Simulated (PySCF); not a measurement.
**NMR problem set**

- geometry: GFN2-xTB
- GIAO PBE0/pcSseg-1 shieldings
- code: PySCF 2.14
- fast rotation and ring inversion assumed for equivalent nuclei, one conformer, no relativistic terms, no solvent

Scale: ¹H, ¹³C against TMS (reference shieldings calculated alike). Splittings of carbon signals by F and P are missing where no couplings were computed. Where no couplings were computed, multiplicities follow the n + 1 count of equivalent neighbours, and m marks all less simple cases (inequivalent or close neighbours, rings, F or P nearby). Acid and N–H amide carbonyl carbons lie up to 10 ppm further downfield in solution (hydrogen bonding). Shifts are as computed. Against solution values, carbons near 30 ppm lie about +3 ppm off and those near 130 ppm about +5 ppm. Of 1211 compounds with measured shifts, 218 miss one by over three times the rms of a fit or turn the order of signals round; such compounds aren't used in these exercises. OH and NH positions are gas-phase values without hydrogen bonding to other molecules.

**Question.** C₄H₈O₂Si₂. ¹H NMR (400 MHz, computed): δ 6.35 (br s, 1H), 4.50 (t, 2H), 3.98 (t, 3H), 0.27 (m, 2H). ¹³C{¹H} NMR (computed): δ 157.6, 102.7, 98.6, -9.7. Identify the compound.

**Answer.** `O=C(O)C#C[SiH2]C[SiH3]`. Rings plus π bonds: 3 (no ring in the answer). 4 carbon signals for 4 carbons: no two carbons are equivalent. Carbon types of the structure: 3 × C, 1 × CH2, leaving 6 H on heteroatoms. δC 157.6: carboxylic acid carbon; lone-pair donation from the attached heteroatom keeps it upfield of a ketone carbonyl. δC 102.7, 98.6: alkyne carbon; the triple bond shields along its axis, which puts it between sp3 and sp2 carbons. δC -9.7: sp3 CH2 bonded to 2 Si; an electropositive neighbour leaves it electron-rich and shielded. δH 6.35: hydrogen on an acid hydroxyl oxygen; labile proton, position sensitive to the medium.

The data come from this structure; uniqueness wasn't tested.

**Question.** C₆H₇F₅. ¹H NMR (600 MHz, computed): δ 5.66 (m, 1H), 2.14 (s, 3H), 2.05 (s, 3H). ¹³C{¹H} NMR (computed): δ 159.5 (C), 129.9 (C), 121.7 (C), 121.0 (CH), 30.9 (CH3), 20.8 (CH3). Give a structure.

**Answer.** `CC(C)=CC(F)(F)C(F)(F)F`. Rings plus π bonds: 1 (no ring in the answer). 6 carbon signals for 6 carbons: no two carbons are equivalent. Carbon types of the structure: 3 × C, 1 × CH, 2 × CH3, which accounts for all hydrogens. δC 159.5: fully substituted alkene carbon; the olefinic region. δC 129.9: CF3 carbon; 3 electronegative neighbours deshield it. δC 121.7: allylic fully substituted sp3 carbon bonded to 2 F; 2 electronegative neighbours deshield it. δC 121.0: alkene CH; an sp2 carbon of a C=C bond.

This is the structure that produced the data.

Of two timed runs behind this (PBE0/pcSseg-1 NMR shielding; inputs of 16 to 18 atoms), the shorter took 36 s of wall time and the longer 44 s, on one thread of Arm Neoverse V2 (where recorded). Some hosts were shared, so the times are rough.
